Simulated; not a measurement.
The program was given this input:
Input:
```yaml
crystal:
  periodic: [false, false, false]
  atoms:
    - {symbol: Br, position_ang: [0.00000000, 0.00000000, 0.00000000]}
basis:
  gaussian:
    orbitals: def2-SVP
hamiltonian:
  xc: {name: wB97X-V}
magnetization: {spin_polarized: true, initial_magnetization: 1}
```

What is the computed <S^2> (unnamed code with WB97X-V/def2-SVP)?

0.752

Estimate the total energy that WB97X-V/def2-SVP returns for this input.

-2573.5615 Eh

What is the computed number of basis functions (WB97X-V/def2-SVP)?

32
